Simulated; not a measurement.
Task: These are the eigenvalues of the occupied orbitals of an atom or ion with whole-number occupations (Ry). Calculated with a radial shooting solver on a logarithmic mesh with Libxc functionals: Dirac Kohn-Sham, BLYP, spin-unpolarised, spherical densities, point nucleus.

orbital  eigenvalue
1s1/2     -10482.17
2s1/2     -2024.639
2p1/2     -1956.225
2p3/2     -1525.687
3s1/2     -526.1770
3p1/2     -495.3247
3p3/2     -393.9465
3d3/2     -347.2451
3d5/2     -327.8084
4s1/2     -142.2763
4p1/2     -128.0915
4p3/2     -100.5692
4d3/2     -78.69479
4d5/2     -73.82021
4f5/2     -44.99042
4f7/2     -43.63657
5s1/2     -34.79874
5p1/2     -28.96956
5p3/2     -21.82943
5d3/2     -13.42663
5d5/2     -12.37098
6s1/2      -7.07471
6p1/2      -5.29682
6p3/2      -4.09617
5f5/2      -3.16069
5f7/2      -3.00421
6f5/2      -0.84993
6f7/2      -0.84372

Which element is it, and in what charge state? The configuration may be excited. Open shells, if any, are shared by 2j + 1.

Result: Z = 100, fermium, charge +3: Fm3+ in [Hg] 5f11 6p5 6f1. The list shows which subshells hold electrons but not how many an open one holds; the 1s level, -5241.1 hartree, gives Z - s = 102.4 by -(Z - s)^2/2, which with screening and relativity narrows Z to a few neighbours, and the depths of the outer levels then fix element, charge and occupations together.

Timing: the calculation behind this took 0.29 s of wall time on one thread (processor not recorded).
